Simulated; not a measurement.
Born–Oppenheimer molecular dynamics of CH$_{7}$NO$_{3}$Si (13 atoms, charge 0, multiplicity 1). It starts at the highest image of a converged band. Of that band: Neighbouring images differ by up to 1.7 eV, so the band resolves the path poorly. A vibrational analysis at the climbing image gives one clearly imaginary mode, 1342i cm⁻¹: a first-order saddle point.

The calculation used an electronic-structure code, RKS PBE-D4/def2-SVP.

```json
{"ensemble": "NVE (velocity Verlet)", "time step": "0.5 fs", "steps asked": "200", "starting velocities drawn for": "100 K", "seed": "6210"}
```

First frame:

```xyz
13
Properties=species:S:1:pos:R:3
N 0.574 -1.934 -0.674
Si 0.209 -0.829 0.828
C -0.182 0.974 0.145
O -1.040 0.827 -0.940
O 0.974 1.623 -0.323
O -0.718 1.816 1.161
H 1.332 -1.571 -1.264
H -0.123 -2.447 -1.238
H 1.237 -2.091 0.549
H -1.145 -1.385 1.236
H -1.032 1.694 -1.404
H 1.477 1.900 0.468
H -1.541 1.389 1.470
```

**Question.** How far do the bonds stretch over the last three quarters of this one trajectory? (Pairs bonded in most of those frames.)

**Answer.** 
| bond | mean (Å) | spread (Å) | shortest | longest |
| --- | --- | --- | --- | --- |
| N1–H7 | 1.039 | 0.031 | 0.98 | 1.10 |
| N1–H8 | 1.037 | 0.025 | 0.99 | 1.09 |
| N1–H9 | 1.039 | 0.052 | 0.95 | 1.12 |
| Si2–C3 | 1.988 | 0.077 | 1.86 | 2.10 |
| Si2–H10 | 1.552 | 0.017 | 1.52 | 1.59 |
| C3–O4 | 1.396 | 0.007 | 1.38 | 1.41 |
| C3–O5 | 1.415 | 0.013 | 1.40 | 1.44 |
| C3–O6 | 1.446 | 0.014 | 1.42 | 1.47 |
| O4–H11 | 0.985 | 0.003 | 0.98 | 0.99 |
| O5–H12 | 0.977 | 0.010 | 0.96 | 0.99 |
| O6–H13 | 0.980 | 0.012 | 0.96 | 1.00 |

Mean temperature of the second half: 568 K. The conserved energy stayed within 0.28 meV per atom of its start (net change -0.02 meV per atom), so the integration is sound. The system heated up, since it started high on the potential surface and ran downhill. A run of 0.1 ps of so small a system gives no equilibrium averages. The orbitals stay closed-shell, which can raise the energy where a bond breaks towards radicals; this wasn't checked here.

The run took 8.6 min on 2 threads of Arm Neoverse V1 (shared host), peak memory 0.16 GiB.
